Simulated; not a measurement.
Results of a calculation; reference values are marked as such.
Q: The mean radii <r> (bohr) of the occupied orbitals of an atom or ion are listed with their occupations. Code: a radial shooting solver on a logarithmic mesh with Libxc functionals. Model: scalar-relativistic Kohn-Sham, BLYP, spin-unpolarised, spherical densities, finite nucleus; Fermi nuclear charge, rms radius of each element as measured or else 0.836 A^(1/3) + 0.57 fm.

orbital  occ.      <r>
1s          2  0.01301
2s          2  0.05460
2p          6  0.05131
3s          2   0.1409
3p          6   0.1459
3d         10   0.1329
4s          2   0.3041
4p          6   0.3288
4d         10   0.3406
4f         14   0.3338
5s          2   0.6262
5p          6   0.7065
5d         10   0.8243
6s          2    1.386
6p          6    1.743
7s          1    3.718
5f          7    1.349

Name the element and its charge.

A: Z = 95, americium, charge +1: Am+ in [Rn] 5f7 7s1. The 1s radius gives Z: for a bare nucleus <r> = (2 gamma + 1)/(2Z) with gamma = sqrt(1 - (Z/c)^2), 0.01285 bohr for Z = 95, and screening makes it slightly larger (0.01301 here). The occupations add up to 94, and the charge is Z minus that.

The run behind this took 0.25 s of wall time on one thread (processor not recorded).
